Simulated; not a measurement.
Input:
A basis named .json is the Basis Set Exchange file of that set.

Input:
```yaml
crystal:
  periodic: [false, false, false]
  atoms:
    - {symbol: F, position_ang: [-0.00000000, -0.00000000, -1.93506175]}
    - {symbol: Hg, position_ang: [0.00000000, 0.00000000, 0.00000000]}
    - {symbol: F, position_ang: [0.00000000, 0.00000000, 1.93506175]}
basis:
  gaussian:
    orbitals: def2-QZVPPD.json
    fitting: {mean_field: def2-universal-jkfit, correlation: def2-QZVPPD-RIFIT.json}
magnetization: {spin_polarized: false}
correlation: {method: mp2, electrons: outside_noble_gas}
```

Q: Which total energy does the run end on?

A: -352.49717 Eh (RI-MP2/def2-QZVPPD). The basis has 220 functions.
